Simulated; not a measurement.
Values are calculated unless marked as measured or tabulated.
Species: Rn+. Configuration: [Hg] 6p5.

Level of theory: scalar-relativistic Kohn-Sham, PBEsol, spin-polarised, spherical densities, finite nucleus; open shells are filled with parallel spins first (spin-orbit coupling, left out, can overturn this in heavy ions); Fermi nuclear charge, rms radius 5.6915 fm (a radial shooting solver on a logarithmic mesh with Libxc functionals).

Energy parts (Ry):
total: -47081.8288
kinetic: 53943.4784
electron-nucleus: -118042.1719
Hartree: 17843.1232
exchange-correlation: -826.2586

Orbitals (lengths in bohr, moments of r in powers of bohr; r(max) is where P^2 peaks):
| orbital | occ. | eigenvalue (Ry) | <r^4> | r(max) |
|---|---|---|---|---|
| 1s up | 1 | -7241.715 | 2.787e-07 | 0.009131 |
| 1s down | 1 | -7241.713 | 2.787e-07 | 0.009131 |
| 2s up | 1 | -1319.439 | 0.00003939 | 0.05344 |
| 2s down | 1 | -1319.438 | 0.00003939 | 0.05344 |
| 2p up | 3 | -1119.601 | 0.00003377 | 0.04491 |
| 2p down | 3 | -1119.600 | 0.00003377 | 0.04491 |
| 3s up | 1 | -324.1183 | 0.001401 | 0.1508 |
| 3s down | 1 | -324.1173 | 0.001401 | 0.1508 |
| 3p up | 3 | -267.5822 | 0.001600 | 0.1519 |
| 3p down | 3 | -267.5810 | 0.001600 | 0.1519 |
| 3d up | 5 | -213.2495 | 0.001229 | 0.1239 |
| 3d down | 5 | -213.2484 | 0.001229 | 0.1239 |
| 4s up | 1 | -77.76380 | 0.02961 | 0.3376 |
| 4s down | 1 | -77.76212 | 0.02961 | 0.3376 |
| 4p up | 3 | -59.24255 | 0.04017 | 0.3578 |
| 4p down | 3 | -59.24074 | 0.04017 | 0.3578 |
| 4d up | 5 | -38.85303 | 0.05232 | 0.3622 |
| 4d down | 5 | -38.85102 | 0.05232 | 0.3622 |
| 4f up | 7 | -16.62450 | 0.07192 | 0.3206 |
| 4f down | 7 | -16.62229 | 0.07191 | 0.3206 |
| 5s up | 1 | -15.49816 | 0.6203 | 0.7196 |
| 5s down | 1 | -15.49354 | 0.6201 | 0.7196 |
| 5p up | 3 | -10.08244 | 1.057 | 0.8005 |
| 5p down | 3 | -10.07780 | 1.055 | 0.8006 |
| 5d up | 5 | -4.09249 | 2.802 | 0.9351 |
| 5d down | 5 | -4.08316 | 2.770 | 0.9349 |
| 6s up | 1 | -2.28494 | 21.17 | 1.641 |
| 6s down | 1 | -2.24323 | 21.05 | 1.635 |
| 6p up | 3 | -1.19701 | 59.00 | 2.023 |
| 6p down | 2 | -1.14984 | 60.62 | 2.020 |

The highest occupied level is 6p down at -15.644 eV. Spin moment in Bohr magnetons: 1.

Run time: the run behind this took 0.23 s on one thread (processor not recorded).
